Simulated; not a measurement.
CH2ClFOZn can be A, `O[C](F)(Cl)[ZnH]`, or B, `O[CH](Cl)[Zn][F]`.

Isolated molecules relaxed with PBE0-D4/def2-TZVP; ΔE leaves out vibrations. CCSD(T)/CBS is the MP2 limit (def2-TZVPP, def2-QZVPP) plus CCSD(T) − MP2 in def2-TZVPP, frozen cores. Functionals use def2-TZVPP. B3LYP here is the variant with VWN-RPA as its local correlation; programs differ in this. Scalar relativity is left out up to krypton. Each species was taken in one conformer, which may not be the lowest.

**Question.** Which isomer does CCSD(T)/CBS put lower? Give the gap. (Best estimate.)

**Answer.** The program gave: B, by 121.1 kJ/mol.

**Question.** Give E(B) − E(A) in kJ/mol with B3LYP-D4, PBE-D4, r2SCAN-D4, HF/def2-TZVPP, BLYP-D4, CCSD/def2-TZVPP, B3LYP. (Best estimate.)

**Answer.** The program gave: B3LYP-D4 -107.3, PBE-D4 -103.4, r2SCAN-D4 -104.4, HF/def2-TZVPP -108.3, BLYP-D4 -108.3, CCSD/def2-TZVPP -111.7, B3LYP -109.7. None reverses the order clearly.

**Question.** Does the order hold for the free energy at 298.15 K (harmonic terms from PBE0-D4)? (Best estimate.)

**Answer.** Computed: Yes: G(B) − G(A) = -110.7 kJ/mol, for one conformer each.

Largest T1 diagnostic: 0.016.

At CCSD(T), def2-SVP lies +30.3 kJ/mol from the extrapolated value and def2-TZVPP +11.5 kJ/mol. Leaving LDA and LC-ωPBE aside and taking each functional with its dispersion term where it has one, the values, not all of them listed here, spread over 14.7 kJ/mol, from B2PLYP to B97M-V. LDA lies +15.8 kJ/mol from PBE without D4.

Wall-clock times of runs on species here (7 atoms): BLYP-D4/def2-TZVPP single point (2 runs), 1.3 to 2 s each; PBE0-D4/def2-TZVPP single point (2 runs), 2 to 3.2 s each; r2SCAN-D4/def2-TZVPP single point (2 runs), 2.8 to 5.5 s each; PBE0-D4/def2-TZVP vibrational analysis (2 runs), 73 s to 1.9 min each. They ran on 4 threads of Arm Neoverse V1 or Intel Xeon Platinum 8488C. The hosts were shared with other jobs. The program was a development build.
